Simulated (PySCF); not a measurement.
C2H10FNSi2, SMILES F[Si@@H]([SiH2]CC)N.

Coordinates come from a PBE0-D3(BJ)/def2-SVP optimisation. The structure was generated by enumeration; whether it is a known compound was not checked. One conformer was computed; it need not be the lowest.

Two levels are set side by side: PBE/def2-TZVP (PySCF) and ωB97X/def2-TZVP (PySCF). Same geometry, gas phase. Differences are taken from unrounded values.

```
quantity                      ωB97X    PBE  PBE minus ωB97X
---------------------------  ------  -----  ---------------
orbital gap (eV)              12.13   5.71            -6.42
highest occupied level (eV)  -10.11  -6.51             3.61
lowest empty level (eV)        2.01  -0.80            -2.81
dipole moment (D)              2.39   2.43             0.04
mean polarisability (bohr³)    84.4   89.7              5.3
```

PBE's occupied levels lie high since its potential decays too fast outside the molecule; exact exchange lowers them and widens the gap. Loosely held outer electrons make PBE densities more polarisable. Differences between two approximate levels are no errors against the true value.

Rough cost on one machine, each run with all the roots and properties that it gave: ωB97X against PBE within a factor of 2.
